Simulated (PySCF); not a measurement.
# Computed structure and properties of RaI2

System: RaI2 (singlet); start: template (C2v). Method: PySCF 2.14.0, RKS PBE0, Ra CRENBL with ECP78, I def2-SVP with ECP28; non-relativistic Hamiltonian with scalar-relativistic core potentials where named; density fitting; no spin-orbit coupling.

Input of the relaxation:

```python
mol = gto.M(atom='''
Ra     0.00000     0.00000    -0.71334
I      3.01350    -0.00000     0.63526
I     -3.01350     0.00000     0.63526''',
    basis={'Ra': 'CRENBL', 'I': 'def2-SVP'},
    ecp={'Ra': 'CRENBL', 'I': 'def2-SVP'},
    charge=0, spin=0)
mf = dft.RKS(mol, xc='PBE0')
mf.grids.atom_grid = (50, 194)
mf = mf.density_fit()  # fitting sets: Ra AutoAux, I def2-universal-JKFIT
mf.conv_tol = 1e-08; mf.max_cycle = 55
mf.kernel(dm0)  # dm0: converged density of the start geometry
# quasi-Newton relaxation in Cartesian coordinates to a largest gradient under 0.00045 Eh/bohr, steps kept in the point group
```

Run from Python with OMP_NUM_THREADS=2; the lines above give its settings. Where DIIS fails, smearing, a level shift and second-order steps follow.
It took 28 s on 2 threads of Arm Neoverse N1, on a shared host, from the converged density of the start.

Course of the relaxation:

```
step  energy above end (eV)  largest force component within the symmetry (eV/Å)
   0                 0.0276                                               0.336
   1                 0.0087                                               0.202
   2                 0.0006                                               0.038
   3                 0.0002                                               0.015
   4                 0.0000                                               0.020
   5                 0.0000                                               0.018
```

Relaxed geometry (C2v):

```xyz
3

Ra    0.0000    0.0000   -0.7145
I     2.9365    0.0000    0.6359
I    -2.9365    0.0000    0.6359
```

```
   contact      Å
Ra1–I2 (I)  3.232
Ra1–I3 (I)  3.232
```

On the finer grid (75, 302):

```json
{
 "HOMO": "-6.65 eV",
 "LUMO": "-2.39 eV",
 "Dipole about the centre of mass": "7.76 D",
 "Set of Mulliken populations of Ra1 outside the core potential": "s 2.15, p 6.14, d 0.57",
 "D3(BJ) dispersion energy (not in the energies)": "-0.076 eV"
}
```

| atom | Mulliken (e) | Löwdin (e) | spin (e) |
| --- | --- | --- | --- |
| Ra1 | 1.13 | 0.53 | 0.00 |
| I2 | -0.57 | -0.26 | 0.00 |
| I3 | -0.57 | -0.26 | 0.00 |

On the grid (50, 194), as all that follows. Harmonic modes: a minimum within the noise of the softest modes; lowest 24 cm⁻¹ (negative: unstable), highest 145 cm⁻¹, zero-point energy 0.018 eV.

Taking off one I (charge -1, singlet; the rest: singlet) in vacuum, both parts rigid, costs 6.04 eV; the small basis without counterpoise inflates it. Most of it is the attraction of opposite charges; other ways to part are cheaper, and one spin state was tried for the rest.

Rigid scan of I along the line from its metal:

(distance to I2 (Å), energy (eV)): (2.93, 0.326), (3.03, 0.129), (3.13, 0.029), (3.23, 0.000), (3.33, 0.027), (3.43, 0.092), (3.63, 0.296), (3.93, 0.685), (4.33, 1.216), (4.83, 1.798)

One start shape was tried, so this needn't be the lowest isomer.
